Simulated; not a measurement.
Reactions of Cl3H2HfN, SMILES `[NH2][Hf]([Cl])([Cl])[Cl]`.

Program: an electronic-structure code. Geometries: PBE0-D4/def2-TZVP. ΔE: electronic, gas phase. CCSD(T)/CBS is the MP2 limit (def2-TZVPP, def2-QZVPP) plus CCSD(T) − MP2 in def2-TZVPP, frozen cores. This one scheme is used for every species. Functionals use def2-TZVPP. Elements past krypton have def2 core potentials. For Hf outer-core shells are correlated without core-valence functions, which leaves a few kJ/mol of doubt a bond. One conformer a species, not always the lowest.

| reaction | revPBE-D4 (kJ/mol) | B97M-V (kJ/mol) | B2PLYP (kJ/mol) | CCSD(T)/CBS(def2) (kJ/mol) |
| --- | --- | --- | --- | --- |
| `[NH2][Hf]([Cl])([Cl])[Cl]` + H₂S → `[SH][Hf]([Cl])([Cl])[Cl]` + NH₃ | -22 | -23 | -17 | -20 |
| `[NH2][Hf]([Cl])([Cl])[Cl]` + HCl → `[Cl][Hf]([Cl])([Cl])[Cl]` + NH₃ | -85 | -94 | -87 | -86 |
| `[NH2][Hf]([Cl])([Cl])[Cl]` + H₂O → `[OH][Hf]([Cl])([Cl])[Cl]` + NH₃ | -65 | -74 | -72 | -66 |
| `[NH2][Hf]([Cl])([Cl])[Cl]` + CH₄ → `[CH3][Hf]([Cl])([Cl])[Cl]` + NH₃ | 113 | 115 | 119 | 112 |

Largest T1 diagnostic: 0.014, for `[SH][Hf]([Cl])([Cl])[Cl]`.

Wall times of runs on species here (2 to 8 atoms): revPBE-D4/def2-TZVPP single point (10 runs), 0.15 to 2.7 s each; PBE0-D4/def2-TZVP vibrational analysis (10 runs), 0.8 s to 2.2 min each. They ran on 2 to 4 threads of various AMD EPYC, Arm Neoverse and Intel Xeon processors (where recorded). Some hosts were shared with other jobs. The program was a development build.
